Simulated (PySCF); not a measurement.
C2H8BNO, singlet, geometry from GFN2-xTB; PBE/6-31G, IEF-PCM(toluene) (PySCF).

Here is a job for PySCF.
```python
from pyscf import gto, scf, dft, solvent

mol = gto.M(
    atom='''
B    -0.277451    0.140774    0.345590
C    -1.701410    0.009457    1.048737
H    -2.306710   -0.756838    0.575805
H    -2.252969    0.945363    0.997484
H    -1.603528   -0.244519    2.101467
O    -0.051275   -0.634691   -0.748977
C     1.150917   -0.622488   -1.471712
H     1.995908   -0.924109   -0.843366
H     1.048845   -1.333910   -2.293022
H     1.356663    0.370612   -1.885504
N     0.679658    1.031844    0.859357
H     1.594482    1.168802    0.467129
H     0.510112    1.603537    1.666222
''',
    basis='6-31g',
    charge=0,
    spin=0,
    verbose=4,
)

mf = dft.RKS(mol)
mf.xc = 'pbe'
mf = mf.PCM()
mf.with_solvent.method = 'IEF-PCM'
mf.with_solvent.eps = 2.3741
mf.with_solvent.lebedev_order = 41
mf.kernel()
mf.analyze()
```

The log (banner, timings and long lists left out):

```
PySCF version 2.14.0

[INPUT] verbose = 4
[INPUT] num. atoms = 13
[INPUT] num. electrons = 40
[INPUT] charge = 0
[INPUT] spin (= nelec alpha-beta = 2S) = 0
[INPUT] symmetry False subgroup None
[INPUT] Mole.unit = angstrom
[INPUT] Symbol           X                Y                Z      unit          X                Y                Z       unit  Magmom
[...]
nuclear repulsion = 174.054257957072
number of shells = 41
number of NR pGTOs = 142
number of NR cGTOs = 61
basis = 6-31g
ecp = {}

******** <class 'pyscf.solvent._attach_solvent.PCMRKS'> ********
method = PCMRKS
initial guess = minao
damping factor = 0
level_shift factor = 0
DIIS = <class 'pyscf.scf.diis.CDIIS'>
diis_start_cycle = 1
diis_space = 8
diis_damp = 0
SCF conv_tol = 1e-09
SCF conv_tol_grad = None
SCF max_cycles = 50
direct_scf = True
direct_scf_tol = 1e-13
XC library pyscf.dft.libxc version 7.1.2
    S. Lehtola, C. Steigemann, M. J. T. Oliveira, and M. A. L. Marques,  SoftwareX 7, 1–5 (2018)
XC functionals = pbe
    J. P. Perdew, K. Burke, and M. Ernzerhof,  Phys. Rev. Lett. 77, 3865 (1996)
    J. P. Perdew, K. Burke, and M. Ernzerhof,  Phys. Rev. Lett. 78, 1396 (1997)
    J. P. Perdew, K. Burke, and M. Ernzerhof,  Phys. Rev. Lett. 77, 3865 (1996)
    J. P. Perdew, K. Burke, and M. Ernzerhof,  Phys. Rev. Lett. 78, 1396 (1997)
radial grids:
    Treutler-Ahlrichs [JCP 102, 346 (1995); DOI:10.1063/1.469408] (M4) radial grids

becke partition: Becke, JCP 88, 2547 (1988); DOI:10.1063/1.454033
pruning grids: <function nwchem_prune>
grids dens level: 3
symmetrized grids: False
atomic radii adjust function: <function treutler_atomic_radii_adjust>
small_rho_cutoff = 0
******** <class 'pyscf.solvent.pcm.PCM'> (In testing) ********

WARN: PCM is an experimental feature. It is still in testing.
Features and APIs may be changed in the future.

lebedev_order = 41 (590 grids per sphere)
eps = 2.3741
frozen = False
Set gradient conv threshold to 3.16228e-05
Initial guess from minao.
tot grids = 148736
PCM E_diel = -0.000204465697997137
Solvent Energy = -0.000204465697997137
init E= -235.863474268041
[...]
PCM E_diel = -0.00934959481374178
Solvent Energy = -0.00934959481374178
cycle= 1 E= -235.423298894653  delta_E= 0.44  |g|= 0.82  |ddm|= 3.21
[...]
PCM E_diel = -0.00189405647370496
Solvent Energy = -0.00189405647370496
cycle= 2 E= -235.107320766712  delta_E= 0.316  |g|= 1.47  |ddm|= 2.39
[...]
PCM E_diel = -0.00475696123708544
Solvent Energy = -0.00475696123708544
[...]
[...]
PCM E_diel = -0.00425544573188914
Solvent Energy = -0.00425544573188914
cycle= 4 E= -235.575188276699  delta_E= -0.012  |g|= 0.046  |ddm|= 0.223
[...]
PCM E_diel = -0.00442467095747127
Solvent Energy = -0.00442467095747127
cycle= 5 E= -235.575482874745  delta_E= -0.000295  |g|= 0.0268  |ddm|= 0.0521
[...]
PCM E_diel = -0.00429732581093477
Solvent Energy = -0.00429732581093477
cycle= 6 E= -235.575662647523  delta_E= -0.00018  |g|= 0.00445  |ddm|= 0.0258
[...]
PCM E_diel = -0.00429708415309409
Solvent Energy = -0.00429708415309409
cycle= 7 E= -235.575667240034  delta_E= -4.59e-06  |g|= 0.00115  |ddm|= 0.00467
[...]
PCM E_diel = -0.00430511233454862
Solvent Energy = -0.00430511233454862
cycle= 8 E= -235.575667627136  delta_E= -3.87e-07  |g|= 0.000146  |ddm|= 0.00164
[...]
PCM E_diel = -0.00430544150592089
Solvent Energy = -0.00430544150592089
cycle= 9 E= -235.575667631108  delta_E= -3.97e-09  |g|= 6.51e-05  |ddm|= 0.000165
[...]
PCM E_diel = -0.00430551370463623
Solvent Energy = -0.00430551370463623
cycle= 10 E= -235.575667632242  delta_E= -1.13e-09  |g|= 4.99e-06  |ddm|= 6.77e-05
[...]
PCM E_diel = -0.00430551535914252
Solvent Energy = -0.00430551535914252
cycle= 11 E= -235.575667632249  delta_E= -7.9e-12  |g|= 1.45e-06  |ddm|= 8.81e-06
[...]
PCM E_diel = -0.0043055039548263
Solvent Energy = -0.0043055039548263
Extra cycle  E= -235.57566763225  delta_E= -1.71e-13  |g|= 1.95e-06  |ddm|= 3.85e-06
converged SCF energy = -235.57566763225
**** SCF Summaries ****
Total Energy =                        -235.575667632249576
Nuclear Repulsion Energy =             174.054257957071911
One-electron Energy =                 -664.192296091349476
Two-electron Energy =                  254.566676005982828
Two-electron Coulomb Energy =          287.776276830399809
DFT Exchange-Correlation Energy =      -33.209600824416981
HOMO-LUMO gap [eV] =                     7.038574746668947
**** MO energy ****
[...]
 ** Mulliken pop on meta-lowdin orthogonal AOs  **
 ** Mulliken pop  **
 ** Mulliken atomic charges  **
charge of    0B =      0.20139
charge of    1C =     -0.44628
charge of    2H =      0.11970
charge of    3H =      0.11847
charge of    4H =      0.11688
charge of    5O =     -0.33374
charge of    6C =     -0.15193
charge of    7H =      0.10738
charge of    8H =      0.13014
charge of    9H =      0.10720
charge of   10N =     -0.42967
charge of   11H =      0.22371
charge of   12H =      0.23676
Dipole moment(X, Y, Z, Debye):  2.56253,  1.57895,  0.34668
```
